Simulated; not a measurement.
Consider the cleavage of the Si–Al bond: `[SiH3][Al]([Cl])[Cl]` + `NC(N)O` → `NC(O)N[SiH3]` + `[Cl][AlH][Cl]`.

Program: an electronic-structure code. Geometries: PBE0-D4/def2-TZVP. ΔE: electronic, gas phase. CBS: MP2 limit from def2 TZ/QZ plus the TZ coupled-cluster correction, frozen cores. This one scheme is used for every species. Functionals use def2-TZVPP. B3LYP here is the variant with VWN-RPA as its local correlation; programs differ in this. HSE06 is defined as in plane-wave codes. Each species was taken in one conformer, which may not be the lowest.

`[SiH3][Al]([Cl])[Cl]`:

```xyz
7

Si    0.751   -0.809    0.265
Al   -0.874    0.913   -0.293
Cl   -0.347    2.523   -1.519
Cl   -2.839    0.866    0.419
H     0.150   -1.849    1.140
H     1.250   -1.451   -0.981
H     1.908   -0.192    0.969
```

`NC(N)O`:

Z-matrix (Å, degrees):
```
C
N 1 1.431
O 1 1.420 2 104.5
N 1 1.430 2 107.4 3 -123.6
H 1 1.105 2 114.6 3 118.0
H 2 1.010 1 110.9 3 -56.1
H 2 1.010 1 110.3 3 -178.3
H 3 0.960 1 108.0 2 163.6
H 4 1.011 1 111.8 2 -177.4
H 4 1.014 1 109.2 2 61.4
```

`NC(O)N[SiH3]`:

Cartesian coordinates in Å:
```
N -1.989 0.514 -0.162
C -0.559 0.471 -0.330
O -0.289 0.350 -1.709
N 0.109 -0.584 0.370
Si 1.793 -0.506 0.758
H -2.397 -0.364 -0.465
H -2.223 0.647 0.814
H -0.156 1.418 0.058
H -0.875 0.967 -2.160
H -0.256 -1.491 0.109
H 2.736 -0.690 -0.382
H 2.071 -1.570 1.756
H 2.035 0.839 1.344
```

`[Cl][AlH][Cl]`:

Z-matrix (Å, degrees):
```
Al
Cl 1 2.082
Cl 1 2.082 2 118.2
H 1 1.563 2 120.9 3 180.0
```

```tsv
level	ΔE (kJ/mol)	difference from CCSD(T)/CBS
LDA (SPW92)	-20.8	13.7
PBE0-D4	-21.2	13.3
B3LYP	-31.4	3.1
HSE06	-19.6	14.9
HF/def2-TZVPP	-47.3	-12.8
MP2/def2-TZVPP	-43.0	-8.5
SCS-MP2/def2-TZVPP	-44.6	-10.1
CCSD(T)/def2-TZVPP	-34.9	-0.4
SCS-MP2/def2-QZVPP	-44.8	-10.3
HF/CBS(def2)	-48.6	-14.1
CCSD(T)/CBS	-34.5	0
```

Largest T1 diagnostic among the species: 0.011.

In def2-TZVPP, CCSD(T) changes the Hartree–Fock value by +12.4 kJ/mol (the triples alone add +1.4 kJ/mol) and MP2 changes it by +4.3 kJ/mol. The D4 term adds −3.1 kJ/mol with B3LYP and −1.6 kJ/mol with PBE0; it sums over pairs of atoms, weighted by their polarisabilities, and B3LYP, whose exchange is more repulsive, gets the larger term.

CCSD(T)/CBS has its own doubt, a few kJ/mol and more with outer-core shells, so smaller differences from it don't rank the levels.

Wall times of runs on species here (4 to 13 atoms): PBE0-D4/def2-TZVPP single point (4 runs), 0.9 to 7 s each on 2 to 4 threads; CCSD(T)/def2-QZVPP single point, 18 s on 4 threads; PBE0-D4/def2-TZVP relaxation (4 runs), 3.3 to 39 s each on 2 to 4 threads; MP2/def2-QZVPP single point (3 runs), 15 to 32 s each on 2 to 4 threads; CCSD(T)/def2-TZVPP single point (4 runs), 2.4 s to 4.5 min each on 2 to 4 threads; PBE0-D4/def2-TZVP vibrational analysis (4 runs), 11 s to 3.5 min each on 2 to 4 threads. They ran on various AMD EPYC and Arm Neoverse processors (where recorded). Some hosts were shared, and the program was a development build.
